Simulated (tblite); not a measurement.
Compound: C₄H₆ClF₃Si.
Atom-mapped SMILES: `[F:1][C:2]([F:3])([F:4])[Si@H:5]1[CH2:6][C@H:7]([Cl:8])[CH2:9]1` (hydrogens: H10 on Si5; H11, H12 on C6; H13 on C7; H14, H15 on C9)

The geometry is computed with GFN2-xTB (gas phase).

(1) Give the optimised bond lengths and angles.

Answers

(1) 
| bond | length (Å) |
| --- | --- |
| F1–C2, C2–F3, C2–F4 | 1.347 |
| C2–Si5 | 1.948 |
| Si5–C6, Si5–C9 | 1.909 |
| C6–C7, C7–C9 | 1.537 |
| C7–Cl8 | 1.780 |
| Si5–H10 | 1.458 |
| C6–H11, C9–H15 | 1.090 |
| C6–H12, C9–H14 | 1.086 |
| C7–H13 | 1.090 |

Bonds in one row agree within 0.01 Å and their mean is given. A selection of angles:
| angle | degrees |
| --- | --- |
| F1–C2–F3 | 106.1 |
| F1–C2–Si5 | 112.2 |
| F4–C2–Si5 | 112.9 |
| C2–Si5–C6 | 114.7 |
| C6–Si5–C9 | 76.0 |
| Si5–C6–C7 | 89.6 |
| C6–C7–Cl8 | 109.8 |
| C6–C7–C9 | 99.8 |

Torsions: F1–C2–Si5–C6 -165° (antiperiplanar); C2–Si5–C6–C7 126° (anticlinal); Si5–C6–C7–Cl8 97° (anticlinal); C6–C7–C9–Si5 19° (synperiplanar); C2–Si5–C9–C7 -126° (anticlinal).

The 3 C–Si bonds span 1.909 Å (Si5–C9, drawn single) to 1.948 Å (C2–Si5, drawn single), a spread of 0.039 Å. All 3 C–F bonds measure 1.346 to 1.347 Å. Si5 (SiH silicon) has angles from 76.0° to 121.8°. The 4-membered ring Si5–C6–C7–C9 has internal angles of 76.0° to 99.8° (sum 355°, against 360° for a flat polygon); it is puckered, 0.12 Å rms from its mean plane, widest ring torsion 19°.

Its GFN2-xTB frequencies are all real (lowest 22 cm⁻¹). The numbers are those of one conformer.

Wall times with 15 atoms in the input: GFN2-xTB harmonic vibrations run, 1.1 s; GFN2-xTB geometry optimisation, 1.6 s. They ran on one thread of Arm Neoverse N1. This isn't a like-for-like benchmark. The hosts were shared with other jobs.
